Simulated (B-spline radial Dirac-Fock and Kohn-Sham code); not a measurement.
In the model described below, an M2 (3p1/2) vacancy in atomic tennessine, 1s2 2s2 2p6 3s2 3p6 3d10 4s2 4p6 4d10 4f14 5s2 5p6 5d10 5f14 6s2 6p6 6d10 7s2 7p5 (predicted ground configuration), lives for 0.038 fs, which corresponds to a natural width of 17.4 eV. Out of 1000 such holes, about 33 decay by emitting a photon, 835 by a Coster-Kronig transition that moves the hole within the M shell, and the rest by ordinary Auger emission. The strongest X-ray line is M2-M4 at 4240.4 eV, with 52 % of the radiative rate. The strongest electron group is M2-M4N7 near 2940 eV, with 22 % of the non-radiative rate. The Coster-Kronig yields by final subshell (the deeper hole where both stay in the shell) are M3 0.090, M4 0.628, M5 0.116. Independent-particle models tend to overestimate Coster-Kronig rates.

Method: independent-particle rates on relativistic LDA orbitals of the hole state (multipoles up to L = 3, Coulomb Auger matrix elements, transition energies from Dirac-Fock). Computed with a radial finite-basis atomic code.
